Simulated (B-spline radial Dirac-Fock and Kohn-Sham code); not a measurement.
Photoelectron lines of Es⁵⁺ at 2000 eV

System: Es⁵⁺, configuration [Rn] 5f8.

The run's input, task.json:

```json
{"items": [{
  "Z": 99,
  "q": 5,
  "cfg": [[1, 0, 2], [2, 0, 2], [2, 1, 6], [3, 0, 2], [3, 1, 6], [3, 2, 10], [4, 0, 2], [4, 1, 6], [4, 2, 10], [4, 3, 14], [5, 0, 2], [5, 1, 6], [5, 2, 10], [5, 3, 8], [6, 0, 2], [6, 1, 6]],
  "A": 252,
  "rrms": 5.8505,
  "do": ["binding", "quiet", "photo"],
  "hv": [60.4, 145.0, 387.0, 1486.9, 1630.0, 2000, 8590.0, 17479.3, 18000.0, 22900.0, 59318.2, 80000, 89800.0, 100000, 150000, 200000]
}]}
```

Command: `python xray_run.py task.json out`

These are calculated numbers from a radial atomic solver; the model is a relativistic central-field model (Hartree-Slater potential of the initial state, Latter tail, multipole expansion of the photon field, Dirac-Fock thresholds). The asymmetry parameter β is from the dipole term alone. Kinetic energies are from the vacuum level. Open shells are spread statistically over j, without multiplet splitting.

The last column is dσ/dΩ = σ/(4π) · [1 + β P₂(cos θ)] at θ = 90° from the polarisation vector of linearly polarised light.

| subshell | electrons | binding (eV) | kinetic (eV) | σ (kb) | β | dσ/dΩ (kb/sr) |
| --- | --- | --- | --- | --- | --- | --- |
| 4s | 2 | 1966.8 | 33.15 | 19.2 | 1.17 | 0.636 |
| 4p1/2 | 2 | 1771.6 | 228.4 | 15.6 | 0.24 | 1.09 |
| 4p3/2 | 4 | 1418.0 | 582.0 | 84.0 | 0.79 | 4.04 |
| 4d3/2 | 4 | 1111.2 | 888.8 | 120 | 0.67 | 6.37 |
| 4d5/2 | 6 | 1048.0 | 952.0 | 180 | 1.01 | 7.08 |
| 4f5/2 | 6 | 642.2 | 1357.8 | 197 | 0.96 | 8.14 |
| 4f7/2 | 8 | 625.3 | 1374.7 | ? | ? | ? |
| 5s | 2 | 516.0 | 1484.0 | 7.41 | 1.46 | 0.160 |
| 5p1/2 | 2 | 434.1 | 1565.9 | 6.72 | 1.35 | 0.173 |
| 5p3/2 | 4 | 344.4 | 1655.6 | 24.6 | 1.29 | 0.694 |
| 5d3/2 | 4 | 221.6 | 1778.4 | 27.0 | 1.10 | 0.966 |
| 5d5/2 | 6 | 208.0 | 1792.0 | 39.0 | 1.34 | 1.03 |
| 5f5/2 | 3.43 | 75.37 | 1924.6 | 12.8 | 1.11 | 0.453 |
| 5f7/2 | 4.57 | 73.27 | 1926.7 | 16.0 | 1.12 | 0.561 |
| 6s | 2 | 129.7 | 1870.3 | 1.81 | 1.51 | 0.0355 |
| 6p1/2 | 2 | 101.1 | 1898.9 | 1.47 | 1.45 | 0.0320 |
| 6p3/2 | 4 | 83.44 | 1916.6 | 4.74 | 1.36 | 0.121 |

Problem. What are σ and β for 4f7/2?

Solution. σ = 248 kb, the largest of all subshells and 25 % of the total, and β = 0.98, which gives dσ/dΩ = 10.1 kb/sr.
